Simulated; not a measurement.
Species: Mc I. Configuration: [Rn] 5f14 6d8.5 7s2 7p4.5 (fractional occupations, a model configuration).

Calculated with a radial shooting solver on a logarithmic mesh with Libxc functionals: non-relativistic Kohn-Sham, PBEsol, spin-polarised, spherical densities, point nucleus; open shells are filled with parallel spins first (spin-orbit coupling, left out, can overturn this in heavy ions); relativity is left out, which matters for an element this heavy.

Energy parts (eV):
| part | energy |
|---|---|
| total | -1185908.19 |
| kinetic | 1185704.76 |
| electron-nucleus | -2807707.15 |
| Hartree | 452925.70 |
| exchange-correlation | -16831.50 |

Orbitals (lengths in bohr, moments of r in powers of bohr):
orbital,occ.,eigenvalue (eV),<r^4>,<1/r>,<r>
1s up,1,-159644.1,1.333e-07,114.4,0.01313
1s down,1,-159644.1,1.333e-07,114.4,0.01313
2s up,1,-28996.24,0.00002013,27.38,0.05452
2s down,1,-28996.13,0.00002013,27.38,0.05452
2p up,3,-28258.59,0.00001232,27.44,0.04586
2p down,3,-28258.49,0.00001232,27.44,0.04586
3s up,1,-7899.885,0.0006048,11.00,0.1335
3s down,1,-7899.827,0.0006048,11.00,0.1335
3p up,3,-7520.599,0.0005132,10.98,0.1259
3p down,3,-7520.544,0.0005132,10.98,0.1259
3d up,5,-6810.614,0.0003131,10.95,0.1082
3d down,5,-6810.536,0.0003131,10.95,0.1082
4s up,1,-2278.018,0.01000,5.201,0.2744
4s down,1,-2277.939,0.010000,5.201,0.2744
4p up,3,-2089.444,0.009835,5.138,0.2710
4p down,3,-2089.360,0.009834,5.138,0.2710
4d up,5,-1734.289,0.009173,5.020,0.2617
4d down,5,-1734.192,0.009172,5.020,0.2617
4f up,7,-1232.820,0.007183,4.850,0.2398
4f down,7,-1232.728,0.007182,4.850,0.2398
5s up,1,-586.2687,0.1367,2.593,0.5317
5s down,1,-586.1057,0.1366,2.593,0.5317
5p up,3,-502.3254,0.1515,2.515,0.5426
5p down,3,-502.1585,0.1514,2.515,0.5426
5d up,5,-348.9010,0.1917,2.348,0.5680
5d down,5,-348.7163,0.1914,2.348,0.5679
5f up,7,-149.8155,0.3325,2.041,0.6305
5f down,7,-149.5632,0.3308,2.042,0.6299
6s up,1,-112.4744,2.328,1.215,1.080
6s down,1,-111.5147,2.319,1.217,1.079
6p up,3,-82.8882,3.121,1.129,1.154
6p down,3,-81.8689,3.110,1.131,1.153
6d up,5,-34.5006,7.171,0.9301,1.385
6d down,3.5,-33.3965,7.170,0.9310,1.385
7s up,1,-12.6982,80.49,0.4884,2.569
7s down,1,-11.7226,83.77,0.4856,2.586
7p up,3,-6.2432,179.0,0.4059,3.074
7p down,1.5,-5.3764,199.9,0.3990,3.134

The highest occupied level is 7p down at -5.376 eV. Virial ratio -V/T = 2.00017. Summed over all electrons, <r^2> = 109.0 bohr^2, which gives a Langevin (diamagnetic) susceptibility term of -86.3 x 10^-6 cm^3/mol. Spin moment in Bohr magnetons: 3. The density falls to 0.001 e/bohr^3 at r = 5.07 bohr.

Timing: the calculation behind this took 0.31 s (wall time) on one thread (processor not recorded).
